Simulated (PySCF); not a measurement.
## Si3GeH10O

The system: Si3GeH10O, a small molecule; neutral, singlet. The structure, one conformer, was relaxed in the gas phase by PBE0-D3(BJ)/def2-SVP. No frequency run checks that it is a minimum.

SMILES: [OH][Ge]([SiH3])([SiH3])[SiH3]

```xyz
15

Ge    0.005   -0.018   -0.431
Si   -1.175    1.907    0.367
Si   -0.917   -2.006    0.537
Si    2.338    0.158    0.019
O    -0.092   -0.105   -2.231
H    -1.111    1.935    1.862
H    -0.571    3.163   -0.172
H    -2.611    1.846   -0.049
H    -0.855   -1.899    2.028
H    -0.155   -3.215    0.099
H    -2.348   -2.165    0.129
H     2.899    1.387   -0.618
H     3.061   -1.046   -0.492
H     2.524    0.247    1.500
H    -1.000   -0.216   -2.536
```
Atom numbers follow the order of the file, from 1.

Shieldings: GIAO PBE0/pcSseg-1. Shifts are against computed references at the same level: H TMS (σ 31.27 ppm), Si TMS (σ 352.0 ppm). Core levels by delta-SCF with SCAN, pcX-2 on the ionised atom and pcseg-1 elsewhere, spin-free X2C (2p3/2 is the spin-free 2p value less a third of a first-order spin-orbit splitting); from the vacuum level, for chosen atoms.

Problem. Give the NMR and core-level values of the distinct atoms.

Solution. 
```
      atoms   bonded to  σ (ppm)  δ (ppm)  core level (eV)
        Ge1  1 O + 3 Si   1360.5        -                -
        Si2  1 Ge + 3 H    449.4    -97.4     2p3/2 106.39
        Si3  1 Ge + 3 H    449.5    -97.5     2p3/2 106.41
        Si4  1 Ge + 3 H    447.4    -95.4     2p3/2 106.46
         O5  1 Ge + 1 H    353.4        -        1s 537.52
   H6 H7 H8        1 Si    27.53     3.74                -
 H9 H10 H11        1 Si    27.53     3.74                -
H12 H13 H14        1 Si    27.43     3.84                -
        H15         1 O    32.52    -1.25                -
```

Values are those of this one static structure, with the three H of a rotating XH3 group averaged; atoms that internal rotation interchanges would show their mean in an NMR spectrum.

Problem. By CAM-B3LYP/def2-SVPD (TDDFT singlets, Tamm-Dancoff triplets, ionisation by delta-SCF), where does absorption start, and what does vertical ionisation take?

Solution. The first singlet with intensity lies at 5.85 eV (f 0.019); what lies below it is dark. The lowest singlet lies at 5.37 eV (f 0.000), the strongest of the first 6 at 6.63 eV (f 0.084), the lowest triplet at 4.91 eV; vertical ionisation takes 9.25 eV.

Shieldings and excitations lack spin-orbit coupling, which matters at and next to atoms heavier than Zn.

Time and hardware: 3 timed runs behind this (inputs of 15 atoms) took 27 s to 1.8 min of wall time each, on one thread of Intel Xeon Platinum 8488C. For example: PBE0/pcSseg-1 NMR shielding, 27 s; TDDFT CAM-B3LYP/def2-SVPD, 1.8 min. The times give a sense of scale, and aren't a controlled comparison. The hosts were shared with other jobs, which can slow a run.
